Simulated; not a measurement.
Reaction (formal exchange of groups at the In–F bond): `C[O][In]([OH])[F]` + `FC(F)(F)Br` → `C[O][In]([OH])[Br]` + `FC(F)(F)F`

Calculated with an electronic-structure code (gas phase, PBE0-D4/def2-TZVP geometries, no zero-point term in ΔE). CBS: MP2 limit from def2 TZ/QZ plus the TZ coupled-cluster correction, frozen cores. DFT in def2-TZVPP. def2 core potentials past Kr. For Br, In outer-core shells are correlated without core-valence functions, which leaves a few kJ/mol of doubt a bond. Scalar relativity is left out up to krypton. Each species was taken in one conformer, which may not be the lowest.

```
             level  ΔE (kcal/mol)
            PBE-D4          -27.4
           PBE0-D4          -32.5
           ωB97M-V          -31.5
            B2PLYP          -30.5
              PBE0          -32.5
     HF/def2-TZVPP          -41.0
SCS-MP2/def2-TZVPP          -31.4
      HF/CBS(def2)          -40.3
```

**Question.** What does CCSD(T)/CBS give? (Estimate.)

**Answer.** The program gave: -31.0 kcal/mol. The listed levels differ from it by 3.6, -1.5, -0.5, 0.5, -1.5, -10.0, -0.4, -9.3 kcal/mol.

Largest T1 diagnostic among the species: 0.017.

In def2-TZVPP, CCSD(T) changes the Hartree–Fock value by +8.5 kcal/mol (the triples alone add +1.3 kcal/mol) and MP2 changes it by +9.0 kcal/mol. From PBE to PBE0 (25 % exact exchange), in def2-TZVPP and without D4, ΔE moves by −5.0 kcal/mol.

CCSD(T)/CBS has its own doubt, a few kJ/mol and more with outer-core shells, so smaller differences from it don't rank the levels.

Wall times of runs on species here (5 to 9 atoms): PBE-D4/def2-TZVPP single point (4 runs), 1.1 to 4 s each; PBE0-D4/def2-TZVP vibrational analysis (3 runs), 22 s to 2.3 min each. They ran on 2 to 4 threads of various AMD EPYC and Arm Neoverse processors (where recorded). Some hosts were shared, and the program was a development build.
